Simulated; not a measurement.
Reactions of `COB(Br)OC`.

Computed with an electronic-structure code on PBE0-D4/def2-TZVP structures; ΔE is electronic, products minus reactants. CBS: MP2 limit from def2 TZ/QZ plus the TZ coupled-cluster correction, frozen cores. This one scheme is used for every species, atoms too. DFT in def2-TZVPP. No spin–orbit coupling; open shells (•) take unrestricted orbitals. Spin–orbit coupling would lower the free atoms: a little for B, C, O; clearly for Br. Bonds to Br, Ge are less sure, by a few kJ/mol each and by 10 to 20 or more in all where they break to atoms, as the def2 sets lack core-valence functions. Scalar relativity is left out up to krypton. One conformer a species, not always the lowest.

```
                                                     reaction  ωB97M-V (eV)  ωB97X-V (eV)  CCSD(T)/CBS(def2) (eV)
                  `COB(Br)OC` → B• + Br• + 2 C• + 6 H• + 2 O•         49.93         49.81                   49.81
                                `COB(Br)OC` → `COBBr` + `C=O`          2.46          2.46                    2.43
                       `COB(Br)OC` + NH₃ → `COB(N)Br` + CH₃OH          0.22          0.22                    0.24
     `COB(Br)OC` + `[F][Ge][SH]` → `COB(S)Br` + `C[O][Ge][F]`          0.64          0.59                    0.62
                       `COB(Br)OC` + H–F → `COB(F)Br` + CH₃OH         -0.08         -0.09                   -0.01
                         `COB(Br)OC` + H–F → `COB(F)OC` + HBr         -0.67         -0.68                   -0.57
`COB(Br)OC` + `CO[SiH](Cl)OC` → `COB(Cl)OC` + `CO[SiH](Br)OC`         -0.04         -0.04                   -0.03
                      `COB(Br)OC` + HBr → `COB(Br)Br` + CH₃OH          0.67          0.66                    0.61
                       `COB(Br)OC` + H₂S → `COB(S)Br` + CH₃OH          0.73          0.71                    0.69
                         `COB(Br)OC` + NH₃ → `COB(N)OC` + HBr         -0.12         -0.12                   -0.07
```

Largest T1 diagnostic: 0.015, for `C=O`.

Wall times of runs on species here (2 to 14 atoms): PBE0-D4/def2-TZVPP single point (19 runs), 0.15 to 14 s each on 2 to 8 threads, plus one NVIDIA H100 GPU for 3 of the runs; PBE0-D4/def2-TZVP vibrational analysis (16 runs), 1.2 s to 3.7 min each on 2 to 8 threads, plus one NVIDIA H100 GPU for one of the runs. They ran on various AMD EPYC and Arm Neoverse processors (where recorded). Some hosts and some GPUs were shared with other jobs. The program was a development build.
